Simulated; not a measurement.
Th I, configuration [Rn] 5f0.5 6d1.5 7s2 (fractional occupations, a model configuration).

Calculated with a radial shooting solver on a logarithmic mesh with Libxc functionals: scalar-relativistic Kohn-Sham, r2SCAN, spin-unpolarised, spherical densities, finite nucleus; meta-GGA in the generalised Kohn-Sham scheme; Fermi nuclear charge, rms radius 5.7848 fm.

Energy parts (eV):
part                       energy
total                  -719376.67
kinetic                 837659.92
electron-nucleus      -1813503.71
Hartree                 268817.52
exchange-correlation    -12350.40

Orbitals (lengths in bohr, moments of r in powers of bohr):
orbital,occ.,eigenvalue (eV),<r>,<r^4>
1s,2,-110034.7,0.01410,2.204e-07
2s,2,-20439.00,0.05922,0.00003049
2p,6,-17111.94,0.05487,0.00002718
3s,2,-5135.538,0.1526,0.001075
3p,6,-4203.000,0.1564,0.001264
3d,10,-3362.182,0.1423,0.0009765
4s,2,-1298.095,0.3317,0.02202
4p,6,-992.0237,0.3561,0.03026
4d,10,-672.2105,0.3705,0.03857
4f,14,-330.3696,0.3704,0.04699
5s,2,-285.2548,0.6995,0.4197
5p,6,-192.2066,0.7860,0.6885
5d,10,-90.6494,0.9309,1.481
5f,0.5,-2.1259,1.683,37.55
6s,2,-45.6422,1.553,10.44
6p,6,-23.1270,1.899,24.87
6d,1.5,-2.6340,3.269,306.9
7s,2,-4.3513,4.185,588.5

The highest occupied level is 5f at -2.126 eV. Summed over all electrons, <r^2> = 110.6 bohr^2, which gives a Langevin (diamagnetic) susceptibility term of -87.6 x 10^-6 cm^3/mol. The density falls to 0.001 e/bohr^3 at r = 5.52 bohr. The electron density at the nucleus is 5.726e+06 e/bohr^3 (large components only).

Timing: the calculation behind this took 0.16 s (wall time) on one thread (processor not recorded).
